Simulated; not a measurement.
`CNC[TeH]` + H₂ → `CNC` + H₂Te at 700 K and 1 bar (hydrogenolysis of a C–Te bond).

Gas-phase electronic energies from the program, PBE0-D4/def2-TZVP geometries. CCSD(T)/CBS is the MP2 limit (def2-TZVPP, def2-QZVPP) plus CCSD(T) − MP2 in def2-TZVPP, frozen cores. This one scheme is used for every species. def2 core potentials past Kr. For Te outer-core shells are correlated without core-valence functions, which leaves a few kJ/mol of doubt a bond. One conformer a species, not always the lowest.

| species | CCSD(T)/CBS energy (Eh) | H − E (kJ/mol) | S (J/(mol·K)) |
| --- | --- | --- | --- |
| `CNC[TeH]` | -402.71893 | 305.3 | 450.5 |
| H₂ | -1.17544 | 46.8 | 155.3 |
| `CNC` | -135.00321 | 296.9 | 352.4 |
| H₂Te | -268.91024 | 57.2 | 261.6 |

H − E and S are ideal-gas, rigid-rotor, harmonic terms from PBE0-D4/def2-TZVP, for one conformer and one mirror image of each species. For small species the MP2-based limit differs from directly extrapolated CCSD(T) by up to some mEh (0.8 for H₂); such offsets cancel only in part. 1 Eh = 2625.50 kJ/mol, R = 8.31446 J/(mol·K).

Task: By hand: ΔE, ΔH, ΔS and ΔG.

Result: ΔE = (-135.00321) + (-268.91024) − (-402.71893) − (-1.17544) = -0.01908 Eh = -50.1 kJ/mol. Δ(H − E) = 296.9 + 57.2 − 305.3 − 46.8 = 2.0, so ΔH = -48.1 kJ/mol. ΔS = 352.4 + 261.6 − 450.5 − 155.3 = 8.2 J/(mol·K). ΔG = -48.1 − 700 × (8.2)/1000 = -53.8 kJ/mol.

Task: By hand: the equilibrium constant, and the temperature at which ΔG would vanish if ΔH and ΔS stayed fixed.

Result: log₁₀ K = −ΔG/(RT ln 10) = 4.0. ΔH and −TΔS have one sign here, so there is no such temperature.

The number of gas molecules stays the same, so ΔS is small and ΔH decides. A doubt of 5 kJ/mol in ΔE shifts log₁₀ K by 0.4 here. Other conformers and mirror images would add mixing entropy, several J/(mol·K) or more a flexible species. Modes under 60 cm⁻¹, often nearly free rotors, make the harmonic entropy too high. These are equilibria of isolated gas molecules and say nothing of rates. Largest T1 diagnostic: 0.010 (customary marks: 0.02 for closed shells, 0.045 for open ones).

ΔS is within the doubt of such terms, so its sign, and with it that verdict, could turn.

Wall times of runs on species here (2 to 11 atoms): PBE0-D4/def2-TZVPP single point (4 runs), 0.05 to 2.8 s each on 2 to 4 threads; CCSD(T)/def2-QZVPP single point (2 runs), 0.15 to 3 s each on 2 threads; PBE0-D4/def2-TZVP relaxation (4 runs), 0.15 to 39 s each on 2 to 4 threads; CCSD(T)/def2-TZVPP single point (4 runs), 0.1 s to 3.4 min each on 2 to 4 threads; MP2/def2-QZVPP single point (2 runs), 12 to 22 s each on 2 to 4 threads; PBE0-D4/def2-TZVP vibrational analysis (4 runs), 0.15 s to 2.3 min each on 2 to 4 threads. The processor wasn't recorded. The program was a development build.
